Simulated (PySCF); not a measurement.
HSe, charge -1, singlet, geometry from GFN2-xTB (a state made from the parent by changing its charge) (in this run its highest filled SCF level lies above zero, so its values depend strongly on the basis, on diffuse functions most of all). Base run: PySCF with PBE0/pcseg-1.

Here is a job for PySCF.
```python
from pyscf import gto, scf, dft

mol = gto.M(
    atom='''
Se   -0.000000   -0.000000   -0.039285
H     0.000000    0.000000    1.335692
''',
    basis='pcseg-1',
    charge=-1,
    spin=0,
    verbose=4,
)

mf = dft.RKS(mol)
mf.xc = 'pbe0'
mf.kernel()
mo_i, mo_e, stable_i, stable_e = mf.stability(internal=True, external=True, return_status=True, nroots=6, tol=1e-6)
print('internally stable:', stable_i, ' externally stable:', stable_e)
if not stable_e:
    umf = mf.to_uhf() if not hasattr(mf, 'xc') else mf.to_uks()
    umf.scf_summary = {}
    umf.kernel(umf.make_rdm1(mo_e, umf.mo_occ))
```

The bond that is stretched is that between atoms 2 and 1. A test that says stable can miss a lower solution.

The base run was repeated with changes; each row names its change, and settings that it needs were set with it.

| change | ΔE vs base (kcal/mol) | <S^2> | E after following the instability (Eh) | <S^2> there | HOMO-LUMO gap (eV) | stability test says | outcome |
|---|---|---|---|---|---|---|---|
| base | 0.000 | 0.000 | - | - | 6.69 | stable | converged |
| bond × 1.25 | 5.70 | 0.000 | - | - | 5.03 | stable | converged |
| bond × 1.5 | 29.82 | 0.000 | - | - | 3.64 | stable | converged |
| bond × 1.8 | 55.87 | 0.000 | -2401.52088 | 0.00 | 2.58 | external instability | converged |
| bond × 2.2 | 79.2 | 0.000 | -2401.49765 | 0.71 | 1.84 | external instability | converged |
| bond × 3.0 | - | - | - | - | - | - | not converged |

Where a bond breaks into two radicals, a solution with restricted orbitals usually stops being the lowest and lies too high; an unrestricted one lies lower at the price of spin contamination, which <S^2> shows.
